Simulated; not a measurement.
Starting geometry of a relaxation: HfCl3 (intended: SMILES [Cl][Hf]([Cl])[Cl]), every atom displaced at random, sigma 0.10 A.

```xyz
4

Hf     0.0155     0.0879     0.0945
Cl     2.2998    -0.2821    -0.5055
Cl    -0.9501    -0.9870     1.6937
Cl    -1.3653     1.1812    -1.2827
```
Charge 0, spin multiplicity 2.

Level of theory: PBE0/def2-TZVP with def2 ECPs, unrestricted.

After 5 energy evaluations the energy has fallen by 0.399 eV and the intended bonds are there. The end point (D3h): minimum.

Final geometry:
Bond lengths (Å): Hf1–Cl2 2.325, Hf1–Cl3 2.325, Hf1–Cl4 2.325; angles (°): Cl2–Hf1–Cl3 120.0, Cl2–Hf1–Cl4 119.9, Cl3–Hf1–Cl4 120.1.

At the end point <S²> = 0.75. Spin–orbit coupling is left out, which matters for heavy atoms. The multiplicity was held at 2; other spin states were not compared, and one may lie lower. Bonds are judged by distance (1.2 times the sum of covalent radii, 1.32 for bridging hydrogen, 1.5 where pieces are held stiffly; atoms across a flat four-ring of two O, N, S or halogen bridges, and doubly bridged s-block atoms, are not joined).
